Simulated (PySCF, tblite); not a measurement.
Isomers of C5H12OP2, one GFN2-xTB conformer each. Single-point energies are computed at PBE0/pcSseg-1 (PySCF, gas phase, no added dispersion term), electronic only.

Question: Rank them by PBE0/pcSseg-1 energy, lowest first (kcal/mol).
A. `[PH2:1][CH2:2][P:3]1[CH2:4][CH2:5][O:6][CH2:7][CH2:8]1` with H–P1–C2–P3 44° and -48°, P1–C2–P3–C4 82°, C2–P3–C4–C5 154°, P3–C4–C5–O6 -65°, C4–C5–O6–C7 66°, C5–O6–C7–C8 -66°
B. `[CH3:1][P:2]1[CH2:3][CH2:4][PH:5](=[O:6])[CH2:7][CH2:8]1` with C1–P2–C3–C4 169°, P2–C3–C4–P5 -66°, C3–C4–P5–O6 179°, C4–P5–C7–C8 -51°
C. `[CH3:1][P:2]([CH3:3])/[CH:4]=[CH:5]\[P@@H:6]([CH3:7])=[O:8]` with C1–P2–C4–C5 -160°, C4–C5–P6–C7 163°
D. `[CH3:1][C:2](=[O:3])[CH2:4][P:5]([CH3:6])[CH2:7][PH2:8]` with C1–C2–C4–P5 -143°, C2–C4–P5–C6 173°, C4–P5–C7–P8 55°, P5–C7–P8–H 73° and 165°
E. `[CH2:1]=[CH:2][P@@:3]([CH3:4])(=[O:5])[P:6]([CH3:7])[CH3:8]` with C1–C2–P3–C4 -127°, C2–P3–P6–C7 -77°
F. `[CH2:1]=[C:2]([CH3:3])[P@@:4]([CH3:5])(=[O:6])[CH2:7][PH2:8]` with C1–C2–P4–C5 57°, C2–P4–C7–P8 -68°, P4–C7–P8–H -42° and 50°

Answer: B (0.0), E (9.9), F (17.9), C (24.2), D (27.6), A (28.3).

As drawn, the lowest has a P=O bond, which the highest lacks. Neighbours under 2.5 kcal/mol apart (CC(=O)CP(C)CP and PCP1CCOCC1) can change places with a better method, another conformer or zero-point energy. GFN2-xTB itself gives, in the same order: 0.0, 24.7, 26.7, 27.2, 51.2, 46.4. Both levels put the same isomer lowest; measured from each level's own lowest isomer, the values differ by up to 23.6 kcal/mol (CC(=O)CP(C)CP: 51.2 against 27.6).

Question: Which frontier levels, dipoles and rotational constants go with these structures?

Answer: 
| SMILES | HOMO (eV, PBE0/pcSseg-1) | LUMO (eV) | dipole (D) | A, B, C (MHz) |
| --- | --- | --- | --- | --- |
| CP1CC[PH](=O)CC1 | -7.00 | 0.61 | 4.75 | 3141, 930.8, 788.0 |
| C=C[P@@](C)(=O)P(C)C | -6.74 | -0.72 | 2.20 | 1944, 1172, 958.7 |
| C=C(C)[P@@](C)(=O)CP | -7.22 | -0.68 | 3.66 | 1636, 1129, 960.5 |
| CP(C)/C=C\[P@@H](C)=O | -6.68 | -1.03 | 3.65 | 3013, 818.6, 736.1 |
| CC(=O)CP(C)CP | -6.52 | -0.65 | 3.37 | 1542, 1280, 768.8 |
| PCP1CCOCC1 | -6.87 | 0.37 | 0.55 | 3389, 746.7, 660.5 |

Question: What happens when harmonic zero-point energies from GFN2-xTB frequencies are added?

Answer: 
| SMILES | ZPE (kcal/mol) | electronic (kcal/mol) | with ZPE (kcal/mol) |
| --- | --- | --- | --- |
| CP1CC[PH](=O)CC1 | 100.7 | 0.0 | 0.0 |
| C=C[P@@](C)(=O)P(C)C | 98.8 | 9.9 | 7.9 |
| C=C(C)[P@@](C)(=O)CP | 97.0 | 17.9 | 14.2 |
| CP(C)/C=C\[P@@H](C)=O | 98.0 | 24.2 | 21.4 |
| CC(=O)CP(C)CP | 97.5 | 27.6 | 24.4 |
| PCP1CCOCC1 | 99.9 | 28.3 | 27.6 |

The zero-point energies span 3.7 kcal/mol. The order is unchanged.

Wall times with 20 atoms in the input, where recorded: PBE0/pcSseg-1 NMR shielding in PySCF (6 runs), 35 s to 1.9 min each. They ran on one thread of Arm Neoverse V1 or Arm Neoverse V2 (where recorded). Some hosts were shared with other jobs.
